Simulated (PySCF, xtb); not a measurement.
C3H6FNSi, SMILES F/C=C1/CN[SiH2]1.

Harmonic wavenumbers (cm⁻¹) from GFN2-xTB (xtb) at its own minimum, in rising order: 70, 153, 190, 281, 375, 442, 458, 548, 601, 615, 662, 796, 803, 889, 971, 1053, 1076, 1093, 1110, 1205, 1259, 1312, 1482, 1756, 2230, 2260, 2874, 2913, 3026, 3492.

Question: What does r2SCAN-D4/def2-SVP (PySCF 2.14.0) give at its own minimum? (An estimate is asked for; the answer gives what the named calculation found.)

Answer: 88, 148, 196, 303, 387, 464, 580, 607, 649, 669, 810, 869, 871, 1010, 1013, 1040, 1054, 1160, 1160, 1229, 1331, 1356, 1495, 1766, 2179, 2194, 2956, 2996, 3161, 3674. Paired by order, the mean absolute difference is 58 cm⁻¹ and the zero-point energies are 51.5 and 53.5 kcal/mol.
